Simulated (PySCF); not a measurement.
Isomers of C7H5ClO, mass 140.003 u with the commonest isotopes. Method: PBE0-D3(BJ)/def2-SVP geometry optimisation, gas phase (PySCF 2.14.0). One conformer each, none proved a minimum here; rigid rotors.

Question: Order these by radius of gyration √(Σ m r²/M), smallest first.
A. `[O:1]=[CH:2][c:3]1[cH:4][cH:5][c:6]([Cl:7])[cH:8][cH:9]1` with O1–C2–C3–C4 -1°
B. `[O:1]=[C:2]([Cl:3])[c:4]1[cH:5][cH:6][cH:7][cH:8][cH:9]1` with O1–C2–C4–C5 -179°
C. `O=c1cccccc1Cl`
D. `[O:1]=[CH:2][c:3]1[cH:4][cH:5][cH:6][c:7]([Cl:8])[cH:9]1` with O1–C2–C3–C4 0° (meta-chlorobenzaldehyde)

Answer: C (2.135 Å), B (2.238 Å), D (2.362 Å), A (2.433 Å).

Question: Order these by dipole moment, largest first.
A. `[O:1]=[C:2]([Cl:3])[c:4]1[cH:5][cH:6][cH:7][cH:8][cH:9]1` with O1–C2–C4–C5 -179°
B. `O=c1cccccc1Cl`
C. `[O:1]=[CH:2][c:3]1[cH:4][cH:5][cH:6][c:7]([Cl:8])[cH:9]1` with O1–C2–C3–C4 0°
D. `[O:1]=[CH:2][c:3]1[cH:4][cH:5][c:6]([Cl:7])[cH:8][cH:9]1` with O1–C2–C3–C4 -1°

Answer: B (4.84 D), A (3.66 D), D (2.11 D), C (1.87 D).

Question: Order these by rotational constant A, largest first.
A. `O=c1cccccc1Cl`
B. `[O:1]=[CH:2][c:3]1[cH:4][cH:5][cH:6][c:7]([Cl:8])[cH:9]1` with O1–C2–C3–C4 0° (meta-chlorobenzaldehyde)
C. `[O:1]=[CH:2][c:3]1[cH:4][cH:5][c:6]([Cl:7])[cH:8][cH:9]1` with O1–C2–C3–C4 -1° (4-chlorobenzaldehyde)

Answer: C (5054 MHz), B (3187 MHz), A (2447 MHz).

```tsv
SMILES	point group	Ia (u·Å²)	Ib (u·Å²)	Ic (u·Å²)	κ	μa (D)	μb (D)	μc (D)
O=Cc1cccc(Cl)c1	Cs	158.55	622.47	781.02	-0.87	1.70	0.77	0.00
O=c1cccccc1Cl	Cs	206.55	431.52	638.07	-0.54	3.98	2.75	0.01
O=C(Cl)c1ccccc1	Cs	161.08	540.03	701.08	-0.82	3.45	1.23	0.01
O=Cc1ccc(Cl)cc1	–	100.00	728.95	828.93	-0.96	1.45	1.53	0.04
```

Timing: 4 timed runs behind this (PBE0-D3(BJ)/def2-SVP geometry optimisation; inputs of 14 atoms) took 46 s to 2.7 min of wall time each, on one thread of AMD EPYC 7R43 or Arm Neoverse V1 (where recorded). Some hosts were shared with other jobs, which can slow a run.
